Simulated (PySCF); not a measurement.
Lowest singlet excitation (eV) of eight compounds of closed-shell metals: TDA-PBE beside TDA-B3LYP, computed with PySCF for isolated molecules in the bases named; differences from unrounded values. The eight are the first of their class met in an unordered collection, after screening for sound electronic states; none was chosen by its value. Each molecule has one DFT geometry for both levels.

```
molecule                                                                                                                                  basis  TDA-B3LYP  TDA-PBE  difference
------------------------------------------------------------------------------------------------------------------------------------  ---------  ---------  -------  ----------
Ga(Cl)(Me)(OH) (CH4ClGaO), SMILES [Cl][Ga]([CH3])[OH]                                                                                 def2-SVPD       6.36     5.88       -0.49
CH3Cl2GaO, SMILES C[O][Ga]([Cl])[Cl]                                                                                                  def2-SVPD       4.97     4.32       -0.65
Al(F)2(Et) (C₂H₅AlF₂), SMILES [F][Al]([F])[CH2]C                                                                                      def2-SVPD       6.59     6.13       -0.45
Al(H)(NHMe)2 (C2H9AlN2), SMILES C[NH][AlH][NH]C                                                                                       def2-SVPD       5.01     4.51       -0.50
Ga(OH)2(OMe) (CH₅GaO₃), SMILES C[O][Ga]([OH])[OH]                                                                                     def2-SVPD       5.30     4.58       -0.72
Al(F)(Cl)(vinyl) (C2H3AlClF), SMILES C=[CH][Al]([F])[Cl]                                                                              def2-SVPD       5.86     5.43       -0.43
Al(Cl)(F)(OSiH3) (AlClFH3OSi), SMILES [SiH3][O][Al]([F])[Cl]                                                                          def2-SVPD       6.25     5.50       -0.75
Al(H)2(OH)(HOMe) (CH7AlO2), SMILES OC.[AlH2][OH] (of its parts, which are bonded in the computed structure), neutral, multiplicity 1  def2-SVPD       5.55     4.81       -0.74
```

TDA-PBE lies below TDA-B3LYP in 8 and above it in 0 of the eight; the mean signed difference is -0.59 and the largest -0.75 eV.
